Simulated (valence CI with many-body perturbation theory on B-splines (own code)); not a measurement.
Values are calculated unless marked as measured or tabulated.
Basis-set convergence for Bh⁴⁺

Level of theory: configuration interaction combined with many-body perturbation theory (CI+MBPT): three valence electrons over a frozen Dirac-Fock core [Rn] 5f14, a basis of 7 s, 7 p, 8 d, 6 f, 4 g, 1 h functions for each j, with the one-electron correlation potential Σ1 (screened to all orders), the two-electron term Σ2, the three-electron term Σ3, Breit, model QED; selected single and double excitations, second order for the rest, scaled by the run's own slope (own B-spline code, finite nucleus).

No measured levels were compared; by estimate terms of the open shell hold to 2 to 4 % of their energy, and close levels can change places; different configurations can be misplaced against each other by 1,000 to 8,000 cm⁻¹. Only levels of the ground parity were solved; by the run's estimate the other parity begins above the list, which can be wrong where configurations are misplaced.

The reference run has the lowest level (6d3/2^3) J=3/2 and an ionisation energy of 49.3235 eV. Its largest variational space holds 8597 state functions.

Levels are named by their leading jj configuration (3d3/2^4 stands for four electrons in 3d with j = 3/2), which in mixed levels can hold well under half, so a name can repeat and another be missing. Letters in brackets count levels of one name in rising energy.

Changed runs:
A. basis 6 s, 6 p, 5 d, 5 f, 1 g
B. basis 5 s, 5 p, 4 d, 4 f

Excitation energies of the reference run in cm⁻¹, and shifts in cm⁻¹:

```csv
Level,Reference,A,B
(6d3/2^2 6d5/2) J=5/2 [a],12025,-96,-184
(6d3/2^2 6d5/2) J=3/2,15895,-31,+34
(6d3/2^2 6d5/2) J=7/2,17852,-21,+143
(6d3/2^2 6d5/2) J=1/2,18303,-7.9,+106
(6d3/2^2 6d5/2) J=9/2,19748,+79,+569
(6d3/2^2 7s) J=3/2,22542,-175,-180
(6d3/2^2 7s) J=5/2,24656,-140,-91
(6d3/2 6d5/2^2) J=7/2 [a],30520,-5.5,+291
(6d3/2^2 6d5/2) J=5/2 [b],31654,+15,+301
(6d3/2 6d5/2^2) J=1/2,32983,-65,+18
(6d3/2 6d5/2^2) J=9/2,33250,+5.9,+457
(6d3/2 6d5/2^2) J=3/2,34682,-51,+30
Ionisation energy (eV),49.3235,-0.0408,-0.0732
```

Time and hardware: 3 timed runs behind this took 75 to 97 s of wall time each, on one thread of Arm Neoverse V1. The hosts were shared, so the times are rough.
